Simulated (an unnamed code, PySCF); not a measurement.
Gas-phase reaction R1 → P1 + P2, each structure at its B3LYP-D3(BJ)/def2-TZVP stationary point, reached from a drawn start (curvature not checked).
R1, Cl4H3NSi (SMILES Cl[Si](Cl)(Cl)Cl.N) (charge 0, multiplicity 1, Z-matrix in Å and degrees):
```
Si
Cl 1 2.0332
Cl 1 2.0332 2 111.61
Cl 1 2.0333 2 111.62 3 125.69
Cl 1 2.0450 2 107.22 3 -117.15
N 1 3.3478 2 72.78 5 -180.00
H 6 1.0136 1 111.41 2 -60.21
H 6 1.0137 7 107.55 3 92.24
H 6 1.0137 7 107.54 8 115.57
```
P1, Cl3H2NSi (SMILES N[Si](Cl)(Cl)Cl) (charge 0, multiplicity 1):
```tsv
atom	x (Å)	y (Å)	z (Å)
Si	-0.3336	-0.2865	-0.3552
N	0.7065	0.4414	0.7545
H	1.5857	0.8366	0.4616
H	0.3555	0.8517	1.6051
Cl	0.7825	-1.4403	-1.6178
Cl	-1.4107	1.0123	-1.5267
Cl	-1.6859	-1.4153	0.6785
```
P2: HCl (SMILES Cl), charge 0, multiplicity 1.

P less R. No zero-point or thermal terms. One arrangement of each flexible species, with no search for the lowest. No counterpoise correction.

Run with the unnamed code with Gaussian orbitals; PySCF for the D3/D4 terms. Each number belongs to the level named beside it.

Task: One of these levels gives 3.08 kcal/mol for the reaction energy. Name it.
(A) PBE-D3(BJ)/def2-TZVPPD
(B) revPBE/def2-TZVPPD
(C) HF/aug-cc-pV(D+d)Z
(D) BLYP/def2-TZVPPD

Result: C, HF/aug-cc-pV(D+d)Z. The others give 8.94 (PBE-D3(BJ)/def2-TZVPPD), 4.21 (BLYP/def2-TZVPPD), 5.42 (revPBE/def2-TZVPPD)
